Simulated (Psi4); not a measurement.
Psi4 was given this input:
```
memory 2 GB

molecule {
0 2
  C    -0.00000000   -0.00000000   -0.61154216
  N     0.00000000    0.00000000    0.52417899
}

set basis aug-cc-pvdz
set reference uhf
set freeze_core true

energy('mp2')
print_variables()
```

Task: What is the computed number of basis functions (MP2/aug-cc-pVDZ run with Psi4)?

Result: 46

Task: What total energy does MP2/aug-cc-pVDZ give?

Result: -92.4515 Eh

The energy belongs to the state on which the SCF converged, which isn't shown to be the lowest. Its UHF reference is strongly spin-contaminated (⟨S²⟩ = 1.02, well above a pure doublet's value), and the MP2 energy rests on it.
